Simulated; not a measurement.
Someone proposes this structure and relaxes it. ZrF3Cl, start shape: seesaw, trans F/F.

```xyz
5

Zr    -0.1820    -0.4669     0.0000
F     -0.1820    -0.4669     2.2577
F     -0.1820    -0.4669    -2.2577
F      2.0757    -0.4669     0.0000
Cl    -1.5298     1.8676     0.0000
```
Charge 0, spin multiplicity 1.

Calculation: PBE/def2-TZVP with def2 ECPs, restricted as run.

After 9 energy evaluations the energy has fallen by 479.0 kJ/mol and the intended bonds are there, in a shape that is tetrahedral. The end point (C3v): minimum.

Final distances Zr1–F2 1.904 Å, Zr1–F3 1.904 Å, Zr1–F4 1.904 Å, Zr1–Cl5 2.351 Å; angles at Zr1 109, 109, 109, 110, 110, 110°.

Bonds are judged by distance (1.2 times the sum of covalent radii, 1.32 for bridging hydrogen, 1.5 where pieces are held stiffly; atoms across a flat four-ring of two O, N, S or halogen bridges, and doubly bridged s-block atoms, are not joined).
